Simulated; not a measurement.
The mean radii <r> (bohr) of the occupied orbitals of an atom or ion are listed with their occupations. Calculated with a radial shooting solver on a logarithmic mesh with Libxc functionals: scalar-relativistic Kohn-Sham, PBE, spin-unpolarised, spherical densities, finite nucleus; Fermi nuclear charge, rms radius of each element as measured or else 0.836 A^(1/3) + 0.57 fm.

orbital  occ.       <r>
1s          2  0.009982
2s          2   0.04190
2p          6   0.04205
3s          2    0.1093
3p          6    0.1187
3d         10    0.1095
4s          2    0.2332
4p          6    0.2612
4d         10    0.2697
4f         14    0.2564
5s          2    0.4614
5p          6    0.5331
5d         10    0.6026
6s          2    0.9503
5f         14    0.7296
6p          6     1.195
7s          1     2.470
6d          9     1.785
7p          1     4.343

Name the element and its charge.

Answer. Z = 111, roentgenium, charge 0: Rg in [Rn] 5f14 6d9 7s1 7p1. The 1s radius gives Z: for a bare nucleus <r> = (2 gamma + 1)/(2Z) with gamma = sqrt(1 - (Z/c)^2), 0.009788 bohr for Z = 111, and screening makes it slightly larger (0.009982 here). The occupations add up to 111, and the charge is Z minus that.

The run behind this took 0.32 s on one thread (processor not recorded).
